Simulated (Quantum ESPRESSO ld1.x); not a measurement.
ld1.x (Quantum ESPRESSO 7.5) input

```
 &input
    atom='Am',
    iswitch=1,
    rel=1,
    lsd=1,
    dft='SLA-VWN',
    config='[Kr] 4d7',
    verbosity='high',
    prefix='ld1',
    max_out_wfc=37,
    file_charge='ld1.rho',
 /
```

Command: `OMP_NUM_THREADS=1 ld1.x < ld1.in > ld1.out`

It prints:

```
     Program LD1 v.7.5 starts

     --------------------------- All-electron run ----------------------------

     scalar relativistic calculation

     atomic number is 95.00
     dft =SLA-VWN   lsd =1 sic =0 latt =0  beta=0.20 tr2=1.0E-14
     Exchange-correlation= SLA-VWN
                           (   1   2   0   0   0   0   0)
     mesh =2145 r(mesh) =  99.29777 a.u. xmin = -8.00 dx = 0.00800
     1 Ry =  13.60569312 eV, c = 137.03599908

     n l     nl                  e(Ry)          e(Ha)          e(eV)
     1 0     1S 1( 1.00)   -9424.762276759   -4712.381138380-128230.4232948
     2 0     2S 1( 1.00)   -1942.673417930    -971.336708965 -26431.4183626
     2 1     2P 1( 3.00)   -1629.118431940    -814.559215970 -22165.2854460
     3 0     3S 1( 1.00)    -636.744041459    -318.372020729  -8663.3440260
     3 1     3P 1( 3.00)    -549.900379387    -274.950189694  -7481.7758102
     4 0     4S 1( 1.00)    -286.732869876    -143.366434938  -3901.1994358
     4 1     4P 1( 3.00)    -255.456435742    -127.728217871  -3475.6618710
     3 2     3D 1( 5.00)    -480.186454761    -240.093227380  -6533.2695453
     4 2     4D 1( 5.00)    -227.914930210    -113.957465105  -3100.9405986
     1 0     1S 2( 1.00)   -9424.746601628   -4712.373300814-128230.2100237
     2 0     2S 2( 1.00)   -1942.347348386    -971.173674193 -26426.9819604
     2 1     2P 2( 3.00)   -1628.827717279    -814.413858639 -22161.3300715
     3 0     3S 2( 1.00)    -636.522582003    -318.261291002  -8660.3309166
     3 1     3P 2( 3.00)    -549.662402653    -274.831201327  -7478.5379717
     4 0     4S 2( 1.00)    -286.028719178    -143.014359589  -3891.6189775
     4 1     4P 2( 3.00)    -254.767499769    -127.383749884  -3466.2884196
     3 2     3D 2( 5.00)    -479.883060851    -239.941530425  -6529.1416609
     4 2     4D 2( 2.00)    -227.220420099    -113.610210050  -3091.4913071

     final scf error:  6.8E-15 reached in  33 iterations

     Etot =  -56855.238317 Ry,  -28427.619159 Ha, -773554.924978 eV
     Total magnetization:    3.00 Bohr mag.

     Ekin =   68660.371891 Ry,   34330.185945 Ha,  934171.949654 eV
     Encl = -136290.170151 Ry,  -68145.085075 Ha,-1854322.230755 eV
     Eh   =   11524.072897 Ry,    5762.036449 Ha,  156792.999370 eV
     Exc  =    -749.512954 Ry,    -374.756477 Ha,  -10197.643247 eV

     normalization and overlap integrals

     s(1S/1S) =  1.000000  <r> =   0.0130  <r2> =    0.0002  r(max) =   0.0076
     s(1S/2S) = -0.058815
     s(1S/3S) = -0.025851
     s(1S/4S) = -0.014251
     s(2S/2S) =  1.000000  <r> =   0.0545  <r2> =    0.0035  r(max) =   0.0459
     s(2S/3S) = -0.017140
     s(2S/4S) = -0.008951
     s(2P/2P) =  1.000000  <r> =   0.0513  <r2> =    0.0032  r(max) =   0.0397
     s(2P/3P) = -0.012800
     s(2P/4P) = -0.006520
     s(3S/3S) =  1.000000  <r> =   0.1397  <r2> =    0.0224  r(max) =   0.1298
     s(3S/4S) = -0.006721
     s(3P/3P) =  1.000000  <r> =   0.1443  <r2> =    0.0241  r(max) =   0.1329
     s(3P/4P) = -0.005618
     s(4S/4S) =  1.000000  <r> =   0.2837  <r2> =    0.0906  r(max) =   0.2775
     s(4P/4P) =  1.000000  <r> =   0.2996  <r2> =    0.1017  r(max) =   0.2935
     s(3D/3D) =  1.000000  <r> =   0.1310  <r2> =    0.0200  r(max) =   0.1088
     s(3D/4D) = -0.004231
     s(4D/4D) =  1.000000  <r> =   0.2986  <r2> =    0.1020  r(max) =   0.2888
     s(1S/1S) =  1.000000  <r> =   0.0130  <r2> =    0.0002  r(max) =   0.0076
     s(1S/2S) = -0.058819
     s(1S/3S) = -0.025853
     s(1S/4S) = -0.014248
     s(2S/2S) =  1.000000  <r> =   0.0545  <r2> =    0.0035  r(max) =   0.0459
     s(2S/3S) = -0.017142
     s(2S/4S) = -0.008950
     s(2P/2P) =  1.000000  <r> =   0.0513  <r2> =    0.0032  r(max) =   0.0397
     s(2P/3P) = -0.012803
     s(2P/4P) = -0.006515
     s(3S/3S) =  1.000000  <r> =   0.1397  <r2> =    0.0223  r(max) =   0.1298
     s(3S/4S) = -0.006720
     s(3P/3P) =  1.000000  <r> =   0.1442  <r2> =    0.0241  r(max) =   0.1329
     s(3P/4P) = -0.005615
     s(4S/4S) =  1.000000  <r> =   0.2837  <r2> =    0.0906  r(max) =   0.2775
     s(4P/4P) =  1.000000  <r> =   0.2998  <r2> =    0.1018  r(max) =   0.2935
     s(3D/3D) =  1.000000  <r> =   0.1310  <r2> =    0.0200  r(max) =   0.1088
     s(3D/4D) = -0.004229
     s(4D/4D) =  1.000000  <r> =   0.2988  <r2> =    0.1021  r(max) =   0.2888

     ------------------------ End of All-electron run ------------------------
```

Run on one thread of a shared host, so times are rough (Intel(R) Xeon(R) Processor @ 2.60GHz): 0.88 s of CPU time, 0.91 s wall, 33 iterations on 2145 mesh points.
